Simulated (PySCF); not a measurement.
**Electron correlation in Fm⁷⁸⁺ (fermium, charge +78)**

Starting occupation: [Ar] 3d4, 3d3/2 with m_j = -3/2, -1/2, +1/2, +3/2. All numbers are calculated (PySCF 2.14, X2C-1e with screened-nucleus spin-orbit coupling, Gaussian nucleus, in an uncontracted even-tempered set (15 s from 31 bohr⁻², ratio 2.8; 13 p from 41 bohr⁻², ratio 2.8; 8 d from 41 bohr⁻², ratio 2.8; 3 f from 130 bohr⁻², ratio 3)). Frozen: [Ne]; 12 electrons correlated; the 70 highest virtual spinors left out.

MP2 pair energies summed by pair of shells (mhartree):

```tsv
pair	energy	share (%)
3p3/2-3p3/2	-178.93	32.7
3d3/2-3p3/2	-124.73	22.8
3d3/2-3d3/2	-81.35	14.9
3p1/2-3p3/2	-34.90	6.4
3p3/2-3s1/2	-32.44	5.9
3d3/2-3s1/2	-31.80	5.8
3d3/2-3p1/2	-26.87	4.9
3p1/2-3s1/2	-15.19	2.8
3s1/2-3s1/2	-11.29	2.1
3p1/2-3p1/2	-10.02	1.8
```

Total MP2 correlation energy: -547.51 mhartree.

At this charge the one-electron X2C treatment keeps the bare 1/r₁₂, with no two-electron picture change or Breit term. The effect here is smaller than on the frozen 1s shell.

Time and hardware: the PySCF run behind this took 0.52 s of wall time on one thread of Intel Xeon Platinum 8488C. The host was shared with other jobs, which can slow a run. Work shared with other runs, such as the integrals, isn't counted.
